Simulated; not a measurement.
Consider the redistribution: `C[O][Sn]([OH])([F])[Cl]` + `[CH3][SbH][NH2]` → `[CH3][Sn]([OH])([F])[Cl]` + `C[O][SbH][NH2]`.

Program: an electronic-structure code. Geometries: PBE0-D4/def2-TZVP. ΔE: electronic, gas phase. CBS: MP2 limit from def2 TZ/QZ plus the TZ coupled-cluster correction, frozen cores. Elements past krypton have def2 core potentials. For Sb, Sn outer-core shells are correlated without core-valence functions, which leaves a few kJ/mol of doubt a bond. Each species was taken in one conformer, which may not be the lowest.

| species | MP2/CBS(def2) energy (Eh) |
| --- | --- |
| `C[O][Sn]([OH])([F])[Cl]` | -964.44003 |
| `[CH3][SbH][NH2]` | -336.33080 |
| `[CH3][Sn]([OH])([F])[Cl]` | -889.28611 |
| `C[O][SbH][NH2]` | -411.49829 |

Problem. Work out ΔE.

Solution. ΔE = (-889.28611) + (-411.49829) − (-964.44003) − (-336.33080) = -0.01357 Eh = -35.6 kJ/mol. CCSD(T)/CBS gives -32.9 kJ/mol.

Largest T1 diagnostic among the species: 0.014.

Wall-clock times of runs on species here: PBE0-D4/def2-TZVP vibrational analysis (2 runs), 2.1 to 2.2 min each. They ran on 2 to 4 threads of Arm Neoverse V1 or Arm Neoverse V2. Shared hosts; development build.
